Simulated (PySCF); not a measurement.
Order these species by their calculated properties.

Each SMILES stands for a single optimised conformer of the isolated species, non-relativistic unless stated. Electronic properties by PySCF.

The conformers computed, where there is a choice (atom-mapped SMILES and torsion angles):
- `[CH3:1][O:2][CH:3]([O:4][CH3:5])[CH:6]([F:7])[F:8]`: C1–O2–C3–O4 63°, O2–C3–O4–C5 -156°, O2–C3–C6–F7 168°
- `[CH2:1]=[CH:2]/[CH:3]=[CH:4]\[N:5]([SiH3:6])[SiH3:7]`: C1–C2–C3–C4 175°, C3–C4–N5–Si6 144°
- `[N:1]#[C:2][CH2:3][C@H:4]([SiH3:5])[CH2:6][SiH3:7]`: C2–C3–C4–Si5 64°, C3–C4–C6–Si7 -170°
- `[CH:1]#[C:2][Si@@:3]([NH2:4])([SiH3:5])[CH2:6][CH3:7]`: C2–Si3–C6–C7 -62°, H–N4–Si3–C2 -66°, H–N4–Si3–C2 72°
- `[SiH3:1][N:2]([SiH3:3])[C@:4]12[CH2:5][C@H:6]1[CH2:7]2`: Si1–N2–C4–C5 128°
- `[SiH3:1][CH2:2][CH2:3][SiH2:4][SH:5]`: Si1–C2–C3–Si4 -178°, C2–C3–Si4–S5 -62°, H–S5–Si4–C3 50°
- `[CH3:1][SiH2:2][S:3][CH2:4][SiH3:5]`: C1–Si2–S3–C4 -172°, Si2–S3–C4–Si5 -89°

(1) Rank by static isotropic polarisability, highest first (CAM-B3LYP/def2-SVPD at PBE0-D3(BJ)/def2-SVP geometries).
A. `[OH][Cu]<-[c-]1[nH]cc[nH+]1`
B. `COC(OC)C(F)F`
C. `C=C/C=C\N([SiH3])[SiH3]`
D. `N#[C][Cu]<-[c-]1[nH]cc[nH+]1`

(2) Give the two extremes of that set as polarisability volumes in Å³.

(3) Rank by HOMO energy, highest first (CAM-B3LYP/def2-SVPD at PBE0-D3(BJ)/def2-SVP geometries).
A. `C=C/C=C\N([SiH3])[SiH3]`
B. `COC(OC)C(F)F`
C. `[OH][Cu]<-[c-]1[nH]cc[nH+]1`
D. `N#[C][Cu]<-[c-]1[nH]cc[nH+]1`

(4) By how much do the two ends of that ranking differ?

(5) Rank by smallest rotational constant, lowest first (GFN2-xTB).
A. `[C@]12(N([SiH3])[SiH3])[C@H](C1)C2`
B. `C[SiH2]SC[SiH3]`
C. `C#C[Si@@](N)([SiH3])CC`
D. `[SiH3]CC[SiH2]S`
E. `C([SiH3])[C@@H]([SiH3])CC#N`

(6) Give the two extremes of that set in cm⁻¹.

(7) Rank by lowest triplet excitation (Tamm–Dancoff), lowest first (TDA CAM-B3LYP/def2-SVPD at PBE0-D3(BJ)/def2-SVP geometries).
A. `N#[C][Cu]<-[c-]1[nH]cc[nH+]1`
B. `N([SiH3])(/C=C\C=C)[SiH3]`
C. `[OH][Cu]<-[c-]1[nH]cc[nH+]1`
D. `COC(OC)C(F)F`

(8) Rank by vertical ionisation energy, highest first (ΔSCF CAM-B3LYP/def2-SVPD at PBE0-D3(BJ)/def2-SVP geometries).
A. `[OH][Cu]<-[c-]1[nH]cc[nH+]1`
B. `C=C/C=C\N([SiH3])[SiH3]`
C. `FC(C(OC)OC)F`
D. `N#[C][Cu]<-[c-]1[nH]cc[nH+]1`

(9) Give the two extremes of that set in kJ/mol.

(10) Rank by lowest singlet excitation, highest first (TDDFT CAM-B3LYP/def2-SVPD at PBE0-D3(BJ)/def2-SVP geometries).
A. `[OH][Cu]<-[c-]1[nH]cc[nH+]1`
B. `C=C/C=C\N([SiH3])[SiH3]`
C. `COC(OC)C(F)F`
D. `N#[C][Cu]<-[c-]1[nH]cc[nH+]1`

(11) Give the two extremes of that set as wavelengths.

Results:

(1) C (119.1 au), D (84.8 au), A (78.1 au), B (61.5 au).

(2) `COC(OC)C(F)F`: 9.11 Å³; `C=C/C=C\N([SiH3])[SiH3]`: 17.65 Å³.

(3) C (-7.00 eV), A (-7.28 eV), D (-8.34 eV), B (-9.45 eV).

(4) By 2.45 eV, between `[OH][Cu]<-[c-]1[nH]cc[nH+]1` and `COC(OC)C(F)F`.

(5) D (0.777 GHz), E (0.865 GHz), B (0.977 GHz), A (1.084 GHz), C (1.155 GHz).

(6) `[SiH3]CC[SiH2]S`: 0.0259 cm⁻¹; `C#C[Si@@](N)([SiH3])CC`: 0.0385 cm⁻¹.

(7) B (2.90 eV), C (4.00 eV), A (4.32 eV), D (7.47 eV).

(8) C (10.29 eV), D (9.07 eV), B (7.83 eV), A (7.68 eV).

(9) `[OH][Cu]<-[c-]1[nH]cc[nH+]1`: 741 kJ/mol; `COC(OC)C(F)F`: 993 kJ/mol.

(10) C (7.69 eV), B (4.90 eV), D (4.76 eV), A (4.35 eV).

(11) `[OH][Cu]<-[c-]1[nH]cc[nH+]1`: 285 nm; `COC(OC)C(F)F`: 161 nm.

Run times: 9 timed runs behind this (inputs of 12 to 18 atoms) took 58 s to 10 min of wall time each (median 1.9 min), on one thread of various Arm Neoverse and Intel Xeon processors (where recorded). Some hosts were shared with other jobs.
